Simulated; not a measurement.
Isolated molecules relaxed with PBE0-D4/def2-TZVP; ΔE leaves out vibrations. CCSD(T)/CBS is the MP2 limit (def2-TZVPP, def2-QZVPP) plus CCSD(T) − MP2 in def2-TZVPP, frozen cores. DFT in def2-TZVPP. Open shells (•) are unrestricted, without spin–orbit coupling. Each species was taken in one conformer, which may not be the lowest.

Consider the homolysis of the C–C bond: `COC(=O)C(F)(F)F` → `CO[C]=O`• + `F[C](F)F`•.

`COC(=O)C(F)(F)F`:

Z-matrix (Å, degrees):
```
C
O 1 1.430
H 1 1.090 2 110.1
H 1 1.087 2 105.6 3 119.7
H 1 1.090 2 110.2 3 -120.6
C 2 1.320 1 115.3 3 60.6
C 6 1.545 2 109.6 1 -179.9
O 6 1.193 2 127.1 1 0.0
F 7 1.333 6 110.5 2 -59.5
F 7 1.334 6 110.4 2 60.3
F 7 1.321 6 110.4 2 -179.6
```

`CO[C]=O`•:

```xyz
7

C    -0.714   -0.128   -0.184
O     0.495   -0.868    0.109
C     1.545   -0.145    0.391
O     1.688    1.028    0.450
H    -0.551    0.512   -1.051
H    -1.473   -0.877   -0.392
H    -0.991    0.479    0.678
```

`F[C](F)F`•:

Cartesian coordinates in Å:
```
F -0.419 -0.834 0.840
C -0.134 0.231 0.128
F -0.603 0.130 -1.094
F 1.156 0.474 0.126
```

| level | ΔE (eV) |
| --- | --- |
| BLYP | 3.48 |
| r2SCANh | 3.76 |
| r2SCAN0 | 3.76 |
| HF/def2-TZVPP | 2.95 |

Problem. What does CCSD(T)/CBS give? (An estimate is asked.)

Solution. The program gave: +4.12 eV. The listed levels differ from it by -0.64, -0.36, -0.36, -1.17 eV.

Largest T1 diagnostic among the species: 0.020.

In def2-TZVPP, CCSD(T) changes the Hartree–Fock value by +1.08 eV (the triples alone add +0.07 eV) and MP2 changes it by +1.22 eV; breaking electron pairs costs correlation energy, which Hartree–Fock lacks. At CCSD(T), def2-SVP lies −0.08 eV from the extrapolated value and def2-TZVPP −0.09 eV. From PBE to PBE0 (25 % exact exchange), in def2-TZVPP and without D4, ΔE moves by +0.09 eV.

CCSD(T)/CBS has its own doubt, a few kJ/mol and more with outer-core shells, so smaller differences from it don't rank the levels.

Wall-clock times of runs on species here (4 to 11 atoms): PBE0-D4/def2-TZVPP single point (3 runs), 1.8 to 6 s each on 2 threads, plus one NVIDIA H100 GPU for one of the runs; PBE0-D4/def2-TZVP vibrational analysis (3 runs), 20 s to 2.5 min each on 2 threads, plus one NVIDIA H100 GPU for one of the runs. The processor was AMD EPYC 7R13 (where recorded). Some hosts and some GPUs were shared, so the times are rough. The program was a development build.
